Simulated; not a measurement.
Gas-phase reaction in SMILES: Cl[Se]Cl [chloro selenohypochlorite] → Cl[Se]Cl as triplet, charge 0 (to the triplet)

Wanted: adiabatic triplet-singlet gap, E(triplet) - E(singlet) (0 K, with zero-point energies), in eV. Set-up: non-relativistic; UHF or UKS for open shells; dispersion terms only where a functional's name holds one; six Cartesian d functions in 6-31G* and its kin unless marked 5d; no spin-orbit coupling. First-principles rows: single points at B3LYP-D3(BJ) geometries, with unscaled harmonic terms from B3LYP/6-31G* (LANL2DZ past Ar) at its own minima. Levels can end on unlike triplets.

```
species                        coefficient  E at HF/6-31G*, Eh  E at B3LYP/def2-TZVPD, Eh  zero-point energy, kcal/mol
-----------------------------  -----------  ---------------------------  ----------------------------------  ---------------------------
Cl[Se]Cl                                -1                  -3318.49361                         -3322.05439                         1.22
Cl[Se]Cl as triplet, charge 0           +1                  -3318.46087                         -3322.02177                         0.94
```

 1 Eh = 27.2114 eV and 1 eV = 23.0605 kcal/mol.

Compute it at each level from the table.


- HF/6-31G*: the sum of coefficient times E is 0.03274 Eh, or 0.891 eV; the thermal terms add -0.012. Result: 0.88 eV.
- B3LYP/def2-TZVPD: the sum of coefficient times E is 0.03262 Eh, or 0.888 eV; the thermal terms add -0.012. Result: 0.88 eV.
